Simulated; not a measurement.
The barium ion Ba2+, configuration [Kr] 4d10 5p6 6s2 (not the ground configuration). Calculated with a radial shooting solver on a logarithmic mesh with Libxc functionals: scalar-relativistic Kohn-Sham, PBE, spin-polarised, spherical densities, point nucleus.

Unscreened Slater integrals over Kohn-Sham orbitals (hartree). They are taken over the spin-up orbitals. Empty in this configuration: 5s.

\begin{tabular}{lr}
integral & value \\ \hline
F0(6s,6s) & 0.25129 \\
F0(6s,5p) & 0.30469 \\
G1(6s,5p) & 0.027818 \\
F0(6s,4d) & 0.33073 \\
G2(6s,4d) & 0.012044 \\
F0(6s,4p) & 0.33281 \\
G1(6s,4p) & 0.0090924 \\
F0(6s,5s) & 0.31031 \\
G0(6s,5s) & 0.016604 \\
F0(5p,5p) & 0.50152 \\
F2(5p,5p) & 0.27237 \\
F0(5p,4d) & 0.62188 \\
F2(5p,4d) & 0.18489 \\
G1(5p,4d) & 0.054650 \\
G3(5p,4d) & 0.052973 \\
F0(5p,4p) & 0.63034 \\
F2(5p,4p) & 0.16714 \\
G0(5p,4p) & 0.033325 \\
G2(5p,4p) & 0.043285 \\
F0(5p,5s) & 0.53163 \\
G1(5p,5s) & 0.35848 \\
F0(4d,4d) & 1.1317 \\
F2(4d,4d) & 0.57668 \\
F4(4d,4d) & 0.38526 \\
F0(4d,4p) & 1.1891 \\
F2(4d,4p) & 0.60988 \\
G1(4d,4p) & 0.77609 \\
G3(4d,4p) & 0.48432 \\
F0(4d,5s) & 0.69248 \\
G2(4d,5s) & 0.081292 \\
F0(4p,4p) & 1.2572 \\
F2(4p,4p) & 0.66091 \\
F0(4p,5s) & 0.70359 \\
G1(4p,5s) & 0.054235 \\
F0(5s,5s) & 0.56992 \\
\end{tabular}

The run behind this took 0.34 s of wall time on one thread (processor not recorded).
